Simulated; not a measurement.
Program: an electronic-structure code. Geometries: PBE0-D4/def2-TZVP. ΔE: electronic, gas phase. CCSD(T)/CBS is the MP2 limit (def2-TZVPP, def2-QZVPP) plus CCSD(T) − MP2 in def2-TZVPP, frozen cores. This one scheme is used for every species. Functionals use def2-TZVPP. B3LYP here is the variant with VWN-RPA as its local correlation; programs differ in this. HSE06 is defined as in plane-wave codes. One conformer a species, not always the lowest.

Consider the substitution at a C–N bond: `C=CCN([SiH3])C=C` + H₂S → `C=CS` + `C=CCN[SiH3]`.

```
             level  ΔE (kJ/mol)  difference from CCSD(T)/CBS
       LDA (SPW92)         24.2                         10.1
            PBE-D4         12.9                         -1.2
         revPBE-D4         15.7                          1.6
           BLYP-D4         14.8                          0.7
         r2SCAN-D4         13.2                         -0.9
            B97M-V         12.9                         -1.2
           PBE0-D4         14.6                          0.5
          B3LYP-D4         15.4                          1.3
        r2SCANh-D4         13.7                         -0.4
        r2SCAN0-D4         14.4                          0.3
          HSE06-D4         13.9                         -0.2
          BHLYP-D4         15.9                          1.8
      CAM-B3LYP-D4         17.3                          3.2
           ωB97X-V         15.2                          1.1
           ωB97M-V         14.9                          0.8
            B2PLYP          9.5                         -4.6
          PBE-QIDH         14.0                         -0.1
               PBE          4.9                         -9.2
            revPBE         -3.0                        -17.1
              BLYP         -0.6                        -14.7
            r2SCAN         10.4                         -3.7
              PBE0          7.3                         -6.8
             B3LYP          3.4                        -10.7
           r2SCAN0         11.2                         -2.9
             HSE06          7.1                         -7.0
             BHLYP          6.8                         -7.3
RPA@PBE/def2-TZVPP         19.8                          5.7
       HF/def2-SVP         17.7                          3.6
      MP2/def2-SVP         31.1                         17.0
     CCSD/def2-SVP         27.3                         13.2
  CCSD(T)/def2-SVP         29.5                         15.4
    MP2/def2-TZVPP         19.3                          5.2
SCS-MP2/def2-TZVPP         15.2                          1.1
   CCSD/def2-TZVPP         15.4                          1.3
CCSD(T)/def2-TZVPP         17.5                          3.4
     HF/def2-QZVPP          2.8                        -11.3
SCS-MP2/def2-QZVPP         13.1                         -1.0
      HF/CBS(def2)          2.8                        -11.3
     MP2/CBS(def2)         15.9                          1.8
    CCSD/CBS(def2)         12.0                         -2.1
       CCSD(T)/CBS         14.1                            0
```

Largest T1 diagnostic among the species: 0.012.

Leaving LDA and LC-ωPBE aside and taking each functional with its dispersion term where it has one, the values spread over 7.7 kJ/mol, from B2PLYP to CAM-B3LYP-D4. LDA lies +19.2 kJ/mol from PBE without D4. From BLYP to BHLYP (50 % exact exchange), in def2-TZVPP and without D4, ΔE moves by +7.4 kJ/mol. The D4 term adds +12.0 kJ/mol with B3LYP and +7.3 kJ/mol with PBE0; it sums over pairs of atoms, weighted by their polarisabilities, and B3LYP, whose exchange is more repulsive, gets the larger term.

CCSD(T)/CBS has its own doubt, a few kJ/mol and more with outer-core shells, so smaller differences from it don't rank the levels.

Wall-clock times of runs on species here (3 to 18 atoms): BLYP-D4/def2-TZVPP single point (4 runs), 0.2 to 7 s each on 2 to 4 threads, plus one NVIDIA H100 GPU for one of the runs; CAM-B3LYP-D4/def2-TZVPP single point (4 runs), 0.25 to 8 s each on 2 to 4 threads, plus one NVIDIA H100 GPU for one of the runs; r2SCAN0-D4/def2-TZVPP single point (4 runs), 0.55 to 7.5 s each on 2 to 4 threads, plus one NVIDIA H100 GPU for one of the runs; BHLYP-D4/def2-TZVPP single point (4 runs), 0.75 to 75 s each on 2 to 4 threads, plus one NVIDIA H100 GPU for one of the runs; CCSD(T)/def2-TZVPP single point (4 runs), 0.3 s to 5.4 min each on 2 to 4 threads, plus one NVIDIA H100 GPU for one of the runs; CCSD(T)/def2-QZVPP single point (2 runs), 8 s to 5.6 min each on 2 to 4 threads. They ran on AMD EPYC 7R13 or Intel Xeon Platinum 8488C (where recorded). Some hosts and some GPUs were shared, and the program was a development build.
